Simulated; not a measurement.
Task: The astatine ion At60+, configuration [Ar] 3d7. All-electron calculation, Dirac Kohn-Sham, exchange-only LDA, spin-unpolarised, spherical densities, finite nucleus; open shells fill j = l - 1/2 first; Fermi nuclear charge, rms radius 5.5391 fm. Program: a radial shooting solver on a logarithmic mesh with Libxc functionals. Some entries of the table are withheld. Estimate them.

orbital  occ.  eigenvalue (eV)  <r> (bohr)  <r^2> (bohr^2)
1s1/2       2        -99601.29     0.01530       0.0003257
2s1/2       2        -21224.77     0.06339             (1)
2p1/2       2              (2)         (3)        0.003366
2p3/2       4              (4)         (5)        0.004518
3s1/2       2        -7811.340      0.1600         0.02938
3p1/2       2        -7546.718      0.1503         0.02635
3p3/2       4        -6906.251      0.1652         0.03162
3d3/2       4        -6501.574      0.1420         0.02347
3d5/2       3        -6362.153      0.1466         0.02485
4s1/2       0              (6)      0.3098          0.1083
4p1/2       0        -3857.455      0.3031             (7)
4p3/2       0        -3622.580      0.3236             (8)
4d3/2       0        -3453.863      0.3061          0.1075
4d5/2       0        -3401.700      0.3118          0.1114
4f5/2       0        -3229.121      0.2773         0.08612
4f7/2       0        -3211.154      0.2799         0.08761

Result: 
(1) 2s1/2 <r^2> (bohr^2): 0.004821
(2) 2p1/2 eigenvalue (eV): -20602.44
(3) 2p1/2 <r> (bohr): 0.05176
(4) 2p3/2 eigenvalue (eV): -17983.85
(5) 2p3/2 <r> (bohr): 0.06094
(6) 4s1/2 eigenvalue (eV): -3972.489
(7) 4p1/2 <r^2> (bohr^2): 0.1046
(8) 4p3/2 <r^2> (bohr^2): 0.1189

Timing: the run behind this took 0.09 s (wall time) on one thread (processor not recorded).
